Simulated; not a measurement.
Species: the uranium ion U5+. Configuration: [Rn] 5f1. Calculated with a radial shooting solver on a logarithmic mesh with Libxc functionals: scalar-relativistic Kohn-Sham, BLYP, spin-polarised, spherical densities, finite nucleus; open shells are filled with parallel spins first (spin-orbit coupling, left out, can overturn this in heavy ions); Fermi nuclear charge, rms radius 5.8571 fm.

Local quantities along the radius. ELF = 1/(1 + alpha^2) is the electron localisation function; alpha = (tau - tau_W)/tau_unif compares the Pauli kinetic energy density with that of the uniform gas (summed over spins); r v_xc is r times the local exchange-correlation potential of spin up (hartree bohr); -r V(r) is the screened charge that the Kohn-Sham potential of spin up presents (atomic units); s = |grad rho|/(2 (3 pi^2)^(1/3) rho^(4/3)) is the reduced gradient. tau is taken from the large components.

| r (bohr) | ELF | alpha | r v_xc | -r V(r) | s |
|---|---|---|---|---|---|
| 0.0008474 | 1.000 | 0.01970 | -0.1552 | 91.51 | 1.013 |
| 0.00113 | 1.000 | 0.02229 | -0.1771 | 91.32 | 0.8819 |
| 0.001507 | 0.999 | 0.02610 | -0.2051 | 91.07 | 0.7838 |
| 0.002027 | 0.999 | 0.03211 | -0.2407 | 90.72 | 0.7129 |
| 0.002703 | 0.998 | 0.04155 | -0.2819 | 90.28 | 0.6697 |
| 0.003634 | 0.997 | 0.05828 | -0.3303 | 89.68 | 0.6497 |
| 0.004847 | 0.992 | 0.08859 | -0.3807 | 88.91 | 0.6533 |
| 0.006517 | 0.977 | 0.1524 | -0.4318 | 87.90 | 0.6796 |
| 0.008692 | 0.922 | 0.2911 | -0.4749 | 86.64 | 0.7208 |
| 0.01159 | 0.733 | 0.6034 | -0.5070 | 85.04 | 0.7464 |
| 0.01559 | 0.426 | 1.161 | -0.5317 | 82.96 | 0.6657 |
| 0.02079 | 0.343 | 1.385 | -0.5740 | 80.45 | 0.4370 |
| 0.02795 | 0.540 | 0.9222 | -0.6954 | 77.32 | 0.2843 |
| 0.03728 | 0.731 | 0.6063 | -0.8292 | 73.61 | 0.3302 |
| 0.04972 | 0.678 | 0.6887 | -0.8969 | 69.19 | 0.4468 |
| 0.06685 | 0.393 | 1.243 | -0.9029 | 63.87 | 0.4288 |
| 0.08916 | 0.440 | 1.128 | -1.012 | 58.01 | 0.2170 |
| 0.1199 | 0.698 | 0.6582 | -1.213 | 51.39 | 0.2830 |
| 0.1599 | 0.535 | 0.9317 | -1.204 | 44.45 | 0.4584 |
| 0.2132 | 0.321 | 1.456 | -1.168 | 37.27 | 0.2421 |
| 0.2867 | 0.675 | 0.6937 | -1.461 | 30.11 | 0.2124 |
| 0.3824 | 0.630 | 0.7660 | -1.437 | 23.72 | 0.4687 |
| 0.5141 | 0.314 | 1.476 | -1.228 | 18.25 | 0.4667 |
| 0.6857 | 0.603 | 0.8109 | -1.326 | 14.04 | 0.3423 |
| 0.9219 | 0.529 | 0.9445 | -1.261 | 10.59 | 0.5669 |
| 1.23 | 0.381 | 1.275 | -1.144 | 8.251 | 0.5477 |
| 1.64 | 0.674 | 0.6961 | -1.102 | 6.838 | 0.6726 |
| 2.205 | 0.647 | 0.7385 | -0.8492 | 5.988 | 1.427 |
| 2.941 | 0.184 | 2.108 | -0.6034 | 5.615 | 3.701 |
| 3.954 | 0.004 | 15.75 | -0.3925 | 5.393 | 14.18 |
| 5.273 | 0.000 | 358.3 | -0.1550 | 5.155 | 85.08 |

On this mesh the ELF has minima near r = 0.021, 0.077, 0.21, 0.51, 1.2 bohr, which separate the shells, and maxima near 0.043 (0.74), 0.12 (0.70), 0.33 (0.72), 0.79 (0.65), 1.9 (0.72).

Self-consistent cycle (total energy in hartree, residual of the potential): 1: -27917.40473, 3e+01; 2: -27949.81116, 2e+01; 3: -27958.67206, 1e+00; 4: -27958.30781, 9e-01; 5: -27958.36267, 1e-01; 6: -27958.37161, 2e-02; 7: -27958.37184, 1e-03; 8: -27958.37185, 3e-04; 9: -27958.37186, 3e-06; 10: -27958.37186, 1e-06; 11: -27958.37186, 4e-06; 12: -27958.37186, 3e-07; 13: -27958.37186, 5e-08; 14: -27958.37186, 1e-08.

Time and hardware: the calculation behind this took 0.34 s on one thread (processor not recorded).
